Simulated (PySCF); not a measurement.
## Simulated absorption spectrum

Species: C₈H₁₁P.
Atom-mapped SMILES: `[CH2:1]=[CH:2][c:3]1[cH:4][pH:5][c:6]([CH3:7])[c:8]1[CH3:9]` (hydrogens: H10, H11 on C1; H12 on C2; H13 on C4; H14 on P5; H15, H16, H17 on C7; H18, H19, H20 on C9)

Cartesian coordinates in Å at the PBE0-D3(BJ)/def2-SVP level; atoms count from 1:
```
atom  x, y, z in Å
C1     3.2212   -0.9314    0.3221
C2     1.9278   -0.8648    0.6601
C3     0.9619    0.1098    0.1420
C4     1.2811    1.3660   -0.2858
P5    -0.1408    2.1442   -1.0509
C6    -1.2251    0.8129   -0.4725
C7    -2.7048    0.8070   -0.6974
C8    -0.4744   -0.2004    0.0471
C9    -1.0201   -1.5246    0.4807
H10    3.6489   -0.2571   -0.4258
H11    3.8890   -1.6687    0.7745
H12    1.5396   -1.5953    1.3791
H13    2.2891    1.7832   -0.2667
H14   -0.4502    3.1739   -0.1086
H15   -3.2524    0.6289    0.2422
H16   -3.0114    0.0208   -1.4083
H17   -3.0571    1.7651   -1.1057
H18   -0.9306   -1.6587    1.5723
H19   -0.4721   -2.3572    0.0112
H20   -2.0816   -1.6304    0.2208
```

Method: TDDFT wB97X-D/def2-SVPD, vertical, gas phase, core orbitals frozen in the response (PySCF).

Broadening: Gaussians 0.3 eV wide at half height, area fixed by f = 4.319×10⁻⁹ ∫ε dν̃. The width is an assumption, not a result. The curve ends short of the highest state used, and states not computed would add to its high-energy end.

(E (eV), ε (L mol⁻¹ cm⁻¹)): (3.85, 4), (3.89, 13), (3.93, 33), (3.97, 78), (4.02, 197), (4.06, 371), (4.10, 633), (4.15, 1074), (4.19, 1467), (4.23, 1815), (4.27, 2036), (4.32, 2047), (4.36, 1845), (4.40, 1521), (4.45, 1104), (4.49, 912), (4.53, 994), (4.57, 1512), (4.62, 3038), (4.66, 5125), (4.70, 7957), (4.74, 11238), (4.79, 15081), (4.83, 17083), (4.87, 17535), (4.92, 15772), (4.96, 12969), (5.00, 9663), (5.04, 6524), (5.09, 3476), (5.13, 1882), (5.17, 929), (5.22, 364), (5.26, 232), (5.30, 323), (5.34, 690), (5.39, 1792), (5.43, 3492), (5.47, 6174), (5.51, 9896), (5.56, 15545), (5.60, 19989), (5.64, 23345), (5.69, 24880), (5.73, 23810), (5.77, 21333), (5.81, 18507), (5.86, 15996), (5.90, 15379), (5.94, 15771), (5.99, 16607), (6.03, 16659), (6.07, 15749), (6.11, 13991), (6.16, 11321), (6.20, 9475)

Problem. Where are the band maxima, and which computed states make them?

Solution. 289 nm (4.30 eV), ε about 2100, made up of S1 (100%); 255 nm (4.86 eV), ε about 18000, made up of S2 (100%); 218 nm (5.69 eV), ε about 25000, made up of S3 (98%); 206 nm (6.01 eV), ε about 17000, made up of S4 (91%) (ε in L mol⁻¹ cm⁻¹; maxima over ε = 5, shares over 10%). The states used: S1 4.30 eV (f 0.023); S2 4.86 eV (f 0.196); S3 5.68 eV (f 0.272); S4 6.02 eV (f 0.171); S5 6.19 eV (f 0.011); S6 6.24 eV (f 0.011); S7 6.41 eV (f 0.076); S8 6.61 eV (f 0.032); S9 6.70 eV (f 0.0006); S10 6.80 eV (f 0.060).

Problem. What would ε be at 5.69 eV, the highest of these maxima, with half the width (0.15 eV)?

Solution. About 48400 L mol⁻¹ cm⁻¹ against 24900, a factor of about 1.9; a lone state at its own centre would give exactly 2.

Problem. Coming from long wavelengths, where does ε first pass 100 L mol⁻¹ cm⁻¹?

Solution. At about 311 nm (3.98 eV), 0.31 eV below S1.

Problem. On this curve, what absorbance would a 10⁻⁴ mol/L sample give at 248 nm over a 1 cm path?

Solution. 248 nm is 4.999 eV, where ε is about 9700 L mol⁻¹ cm⁻¹, so A = ε c l ≈ 0.97 (Beer–Lambert, with the gas-phase spectrum and the assumed width).

The vertical ionisation energy (ΔSCF) is 7.86 eV, 1.06 eV above S10.

One conformer stands for the species.

The TDDFT wB97X-D/def2-SVPD run behind this (20 atoms in its input) took 5 min on one thread of Arm Neoverse V1, with a peak memory of 1.3 GiB. The host was shared with other jobs, which can slow a run.
